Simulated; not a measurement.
Ra65+, configuration [Ar] 3d5 (the NIST ground configuration).

Method: Dirac Kohn-Sham, BLYP, spin-unpolarised, spherical densities, finite nucleus; open shells fill j = l - 1/2 first; Fermi nuclear charge, rms radius 5.7211 fm; computed with a radial shooting solver on a logarithmic mesh with Libxc functionals.

Energy parts (eV):
part                       energy
total                  -563509.38
kinetic                 693599.24
electron-nucleus      -1321027.27
Hartree                  71133.80
exchange-correlation     -7215.16

Orbitals (lengths in bohr, moments of r in powers of bohr; r(max) is where P^2 peaks; r(90%) holds 90 % of the orbital's charge):
| orbital | occ. | eigenvalue (eV) | r(max) | <r^4> | r(90%) |
|---|---|---|---|---|---|
| 1s1/2 | 2 | -108662.8 | 0.008783 | 2.475e-07 | 0.0269 |
| 2s1/2 | 2 | -23714.60 | 0.05178 | 0.00003350 | 0.0948 |
| 2p1/2 | 2 | -23056.48 | 0.03733 | 0.00001932 | 0.0824 |
| 2p3/2 | 4 | -19949.74 | 0.04569 | 0.00003378 | 0.0949 |
| 3s1/2 | 2 | -8926.186 | 0.1427 | 0.001022 | 0.222 |
| 3p1/2 | 2 | -8653.730 | 0.1320 | 0.0008525 | 0.213 |
| 3p3/2 | 4 | -7872.631 | 0.1475 | 0.001237 | 0.233 |
| 3d3/2 | 4 | -7474.428 | 0.1127 | 0.0007399 | 0.206 |
| 3d5/2 | 1 | -7305.283 | 0.1168 | 0.0008244 | 0.212 |

The highest occupied level is 3d5/2 at -7305.3 eV. The electron density at the nucleus is 4.405e+06 e/bohr^3.

Run time: the run behind this took 0.05 s on one thread (processor not recorded).
